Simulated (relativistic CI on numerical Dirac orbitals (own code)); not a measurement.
# Slater and spin-orbit integrals, Np84+

These numbers are calculated, not measured: Dirac-Coulomb-Breit CI, separate exchange-only KLI orbitals for each configuration, model QED, unscaled Slater integrals (own radial code, finite nucleus).

Slater integrals F^k, G^k are unscaled and averaged over j, outside the closed core 1s2; ζ comes from projecting the Hamiltonian with its Breit term on Σ l·s of the shell.

- 2s2 2p5: ζ(2p) = 2.2211e+07 cm⁻¹; <r>(2p) = 0.05062, <r^2>(2p) = 0.003168 (bohr units).
- 2s2 2p4 3s: F^2(2p,2p) = 1.8202e+06, ζ(2p) = 2.2413e+07, G^1(2p,3s) = 206860 cm⁻¹; <r>(2p) = 0.05041, <r^2>(2p) = 0.003142, <r>(3s) = 0.132, <r^2>(3s) = 0.02005 (bohr units).
- 2s2 2p4 3p: F^2(2p,2p) = 1.8194e+06, ζ(2p) = 2.2413e+07, F^2(2p,3p) = 530680, G^0(2p,3p) = 223340, G^2(2p,3p) = 234940, ζ(3p) = 6.3517e+06 cm⁻¹; <r>(2p) = 0.05043, <r^2>(2p) = 0.003144, <r>(3p) = 0.1319, <r^2>(3p) = 0.02031 (bohr units).

Averages of the first 10 configurations, taken without configuration mixing, which lowers the lowest level and can move excited configurations by several eV; other configurations of the list can lie among them:

| Configuration | Parity | States | Average energy above the lowest level (eV) |
| --- | --- | --- | --- |
| 2s2 2p5 | odd | 6 | 1378.6 |
| 2s 2p6 | even | 2 | 4833.7 |
| 2s2 2p4 3s | even | 30 | 16111.1 |
| 2s2 2p4 3p | odd | 90 | 17100.7 |
| 2p6 3s | even | 2 | 23026.9 |
| 2s2 2p4 3d | even | 150 | 17844.6 |
| 2p6 3p | odd | 6 | 23997.9 |
| 2p6 3d | even | 10 | 24742.6 |
| 2s 2p5 3s | odd | 24 | 19526.7 |
| 2s 2p5 3p | even | 72 | 20507.0 |

Run time: the run behind this took 0.9 s (wall time) on one thread (processor not recorded).
